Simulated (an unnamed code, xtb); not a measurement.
One start relaxed at several levels (xtb for GFN2-xTB, else the unnamed code in def2-TZVP; the unnamed code runs restricted): C6H6Si, drawn as C1=CC=CC=[SiH]C=1.

```xyz
13

Si    -1.1951    -0.7038     1.2007
C      0.4254    -1.5182     1.1946
C      1.1709    -0.9448     0.3225
C      1.6522    -0.1835    -0.5993
C      0.7977     0.8767    -1.1744
C     -0.4877     1.1859    -0.8609
C     -1.4387     0.5851     0.1318
H     -2.2651    -1.1485     2.1054
H      0.7388    -2.3492     1.8112
H      2.6680    -0.3216    -0.9445
H      1.2680     1.4771    -1.9437
H     -0.9122     2.0109    -1.4202
H     -2.4221     1.0339     0.1771
```
Charge 0, spin multiplicity 1.

Bonds are judged by distance (1.2 times the sum of covalent radii, 1.32 for bridging hydrogen, 1.5 where pieces are held stiffly; atoms across a flat four-ring of two O, N, S or halogen bridges, and doubly bridged s-block atoms, are not joined).

```json
[
 {"level": "GFN2-xTB", "first stationary point": "minimum", "lowering from it (kcal/mol)": "0.0", "final structure": "same bonds", "point group": "C1", "C–C bonds (Å)": "1.308 to 1.433", "C–Si bonds (Å)": "1.792 to 1.862", "C–H bonds (Å)": "1.077 to 1.086", "lowest mode (cm⁻¹)": "139", "rough cost (core-s, shared machine)": "-"},
 {"level": "PBE", "first stationary point": "minimum", "lowering from it (kcal/mol)": "0.0", "final structure": "C1=CC2=C[Si@H]2C=C1", "point group": "C1", "C–C bonds (Å)": "1.325 to 1.436", "C–Si bonds (Å)": "1.824 to 1.917", "C–H bonds (Å)": "1.093 to 1.096", "lowest mode (cm⁻¹)": "216", "rough cost (core-s, shared machine)": "600"},
 {"level": "PBE0", "first stationary point": "minimum", "lowering from it (kcal/mol)": "0.0", "final structure": "C1=CC2=C[Si@H]2C=C1", "point group": "C1", "C–C bonds (Å)": "?", "C–Si bonds (Å)": "?", "C–H bonds (Å)": "?", "lowest mode (cm⁻¹)": "?", "rough cost (core-s, shared machine)": "2000"}
]
```

Question: Estimate the withheld PBE0 entries.

Answer: 
- PBE0, C–C bonds (Å): 1.322 to 1.440
- PBE0, C–Si bonds (Å): 1.817 to 1.860
- PBE0, C–H bonds (Å): 1.085 to 1.089
- PBE0, lowest mode (cm⁻¹): 223

The run left the plane of its flat start without a push: numerical noise or an electronic solution of lower symmetry broke it.
